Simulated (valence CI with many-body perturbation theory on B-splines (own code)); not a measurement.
## E1 line list for Lr90+

Calculated by valence CI with perturbative core correlation (CI+MBPT): three valence electrons over a frozen Dirac-Fock core [Ne], a basis of 11 s, 11 p, 9 d, 7 f, 5 g, 2 h, 1 i functions for each j, with the one-electron correlation potential Σ1 (screened to all orders), the two-electron term Σ2, the three-electron term Σ3, Breit, model QED; selected single and double excitations, second order for the rest (own B-spline code, finite nucleus).

No measured spectrum was set against this ion. As an estimate, large intervals hold to a few tenths of a per cent, small ones and those within an open d or f shell to about a per cent.

Lines 101 to 150 of 277 in falling wavelength, among levels below 5319.5 eV, chosen from the strongest by gf and those to the six lowest levels. Wavelengths and rates use the calculated energies. Electric multipoles are in the length gauge, E1 and E2 with the static RPA response of the core. Weak lines are less certain than strong ones. Lines between different terms over intervals too small for the method are left out, as are lines whose strength nearly cancels. The highest levels of a list are the least certain.

Levels are named by their leading jj configuration (3d3/2^4 stands for four electrons in 3d with j = 3/2), which in mixed levels can hold well under half, so a name can repeat and another be missing. Letters in brackets count levels of one name in rising energy.

```tsv
λ vac (nm)	Upper	Lower	A (s⁻¹)	log gf	Branch %
1.621	(3s 3p1/2 3d5/2) J=5/2 [b]	(3s 3p1/2 3p3/2) J=3/2 [a]	4.98e+09	-2.93	0.3
1.613	(3s 3p1/2 3d5/2) J=3/2	(3s 3p1/2 3p3/2) J=3/2 [a]	1.42e+11	-1.66	4.2
1.353	(3p1/2^2 3d3/2) J=3/2	(3s^2 3p3/2) J=3/2	2.21e+08	-4.62	0.1
0.7725	(3s^2 3p3/2) J=3/2	(3s 3p1/2^2) J=1/2	2.73e+10	-3.01	45.6
0.5782	(3s 3p1/2 3p3/2) J=3/2 [a]	(3s^2 3p1/2) J=1/2	4.31e+11	-2.06	92.7
0.5778	(3p1/2 3p3/2 3d3/2) J=3/2 [a]	(3s 3p1/2 3d3/2) J=1/2	2.96e+12	-1.23	6.7
0.5778	(3s 3p3/2 3d3/2) J=5/2 [b]	(3s^2 3d3/2) J=3/2	4.35e+12	-0.88	5.1
0.5760	(3s 3p3/2 3d5/2) J=5/2 [a]	(3s^2 3d5/2) J=5/2	9.00e+12	-0.57	80.2
0.5760	(3p1/2 3p3/2 3d5/2) J=7/2 [a]	(3s 3p1/2 3d5/2) J=5/2 [b]	2.75e+12	-0.96	7.2
0.5738	(3p1/2 3p3/2^2) J=3/2	(3s 3p1/2 3p3/2) J=1/2	2.22e+13	-0.36	46.4
0.5737	(3s 3p3/2^2) J=5/2	(3s^2 3p3/2) J=3/2	1.76e+13	-0.28	99.3
0.5731	(3s 3p3/2 3d5/2) J=7/2 [a]	(3s^2 3d5/2) J=5/2	1.28e+12	-1.30	34.6
0.5726	(3p1/2 3p3/2 3d5/2) J=3/2 [a]	(3s 3p1/2 3d5/2) J=3/2	1.86e+13	-0.44	60.2
0.5722	(3s 3p1/2 3d3/2) J=3/2 [a]	(3s 3p1/2^2) J=1/2	8.64e+10	-2.77	71.1
0.5718	(3p1/2 3p3/2 3d3/2) J=5/2 [b]	(3s 3p1/2 3d3/2) J=3/2 [b]	2.46e+13	-0.14	35.3
0.5718	(3p1/2 3p3/2 3d5/2) J=7/2 [a]	(3s 3p1/2 3d5/2) J=7/2	4.18e+12	-0.79	11.0
0.5717	(3s 3p3/2 3d3/2) J=5/2 [a]	(3s 3p1/2 3p3/2) J=3/2 [b]	1.02e+13	-0.52	50.9
0.5709	(3s 3p3/2 3d5/2) J=3/2 [a]	(3s^2 3d5/2) J=5/2	5.95e+12	-0.93	69.4
0.5708	(3p1/2 3p3/2 3d5/2) J=5/2 [a]	(3s 3p1/2 3d5/2) J=5/2 [b]	1.20e+13	-0.45	62.4
0.5703	(3p1/2 3p3/2 3d5/2) J=9/2	(3s 3p1/2 3d5/2) J=7/2	1.41e+13	-0.16	97.6
0.5698	(3p1/2 3p3/2 3d3/2) J=5/2 [a]	(3s 3p1/2 3d3/2) J=5/2	6.60e+12	-0.72	26.7
0.5697	(3p1/2 3d3/2^2) J=5/2	(3p1/2^2 3d3/2) J=3/2	1.25e+13	-0.44	98.2
0.5689	(3s 3p3/2 3d3/2) J=3/2 [a]	(3s 3p1/2 3p3/2) J=1/2	3.44e+12	-1.17	3.8
0.5672	(3p1/2 3p3/2^2) J=3/2	(3s 3p1/2 3p3/2) J=3/2 [b]	5.01e+12	-1.01	10.5
0.5669	(3s 3p3/2 3d3/2) J=3/2 [b]	(3s^2 3d3/2) J=3/2	1.94e+13	-0.43	15.7
0.5667	(3p1/2 3p3/2 3d5/2) J=5/2 [a]	(3s 3p1/2 3d5/2) J=7/2	3.40e+12	-1.01	17.6
0.5661	(3s 3p3/2 3d3/2) J=5/2 [a]	(3s 3p1/2 3p3/2) J=5/2	1.41e+12	-1.39	7.0
0.5661	(3p1/2 3p3/2 3d5/2) J=5/2 [b]	(3s 3p1/2 3d5/2) J=3/2	1.01e+13	-0.54	24.1
0.5659	(3p1/2 3p3/2 3d3/2) J=3/2 [a]	(3s 3p1/2 3d3/2) J=5/2	1.29e+13	-0.60	29.2
0.5653	(3p1/2 3p3/2 3d5/2) J=7/2 [a]	(3s 3p1/2 3d5/2) J=5/2 [a]	3.07e+13	0.07	80.9
0.5652	(3p1/2 3p3/2 3d3/2) J=1/2 [a]	(3p1/2^2 3p3/2) J=3/2	5.22e+12	-1.30	9.5
0.5651	(3p1/2 3p3/2 3d5/2) J=5/2 [b]	(3s 3p1/2 3d5/2) J=5/2 [b]	5.86e+12	-0.77	14.0
0.5649	(3s 3p1/2 3p3/2) J=3/2 [b]	(3s^2 3p1/2) J=1/2	7.88e+12	-0.82	99.1
0.5646	(3s 3p3/2 3d5/2) J=7/2 [b]	(3s^2 3d5/2) J=5/2	6.65e+13	0.41	98.0
0.5642	(3p1/2 3p3/2 3d3/2) J=1/2 [b]	(3s 3p1/2 3d3/2) J=1/2	9.39e+12	-1.05	18.0
0.5634	(3s 3p3/2 3d3/2) J=1/2 [a]	(3s 3p1/2 3p3/2) J=3/2 [b]	4.77e+11	-2.34	1.1
0.5633	(3p1/2^2 3p3/2) J=3/2	(3s 3p1/2^2) J=1/2	4.45e+12	-1.07	94.7
0.5631	(3s 3d3/2 3d5/2) J=5/2 [a]	(3s 3p1/2 3d5/2) J=3/2	1.78e+12	-1.30	3.5
0.5631	(3p1/2 3p3/2 3d5/2) J=1/2	(3s 3p1/2 3d5/2) J=3/2	7.08e+12	-1.17	71.5
0.5627	(3s 3p3/2 3d3/2) J=5/2 [c]	(3s^2 3d3/2) J=3/2	1.22e+14	0.54	81.7
0.5625	(3p1/2 3p3/2 3d3/2) J=7/2	(3s 3p1/2 3d3/2) J=5/2	4.94e+13	0.27	99.3
0.5624	(3s 3p3/2 3d3/2) J=3/2 [a]	(3s 3p1/2 3p3/2) J=3/2 [b]	5.83e+12	-0.96	6.5
0.5617	(3p1/2 3p3/2^2) J=3/2	(3s 3p1/2 3p3/2) J=5/2	1.27e+13	-0.62	26.5
0.5616	(3p1/2 3p3/2 3d3/2) J=5/2 [a]	(3s 3p1/2 3d3/2) J=3/2 [a]	1.77e+13	-0.30	71.7
0.5611	(3p1/2 3p3/2 3d5/2) J=3/2 [a]	(3s 3p1/2 3d5/2) J=5/2 [a]	8.49e+12	-0.80	27.4
0.5610	(3p1/2 3p3/2 3d5/2) J=5/2 [b]	(3s 3p1/2 3d5/2) J=7/2	1.01e+13	-0.54	24.2
0.5604	(3s 3d3/2 3d5/2) J=3/2 [a]	(3s 3p1/2 3d5/2) J=3/2	2.43e+12	-1.34	6.0
0.5597	(3p1/2 3p3/2^2) J=1/2	(3s 3p1/2 3p3/2) J=3/2 [b]	5.50e+13	-0.29	95.5
0.5597	(3p1/2 3p3/2 3d5/2) J=3/2 [b]	(3s 3p1/2 3d5/2) J=5/2 [b]	1.99e+13	-0.43	47.7
0.5593	(3s 3d3/2 3d5/2) J=3/2 [a]	(3s 3p1/2 3d5/2) J=5/2 [b]	3.76e+12	-1.15	9.3
```

**Question.** How does gf follow from A for the line at 0.5651 nm?

**Answer.** gf = 1.4992 × (2J+1)_upper × A / σ², with σ = 17697294 cm⁻¹ and 2J+1 = 6: gf = 0.168.

The run behind this took 1.7 min (wall time) on one thread of Arm Neoverse V1. The host was shared, so the time is rough.
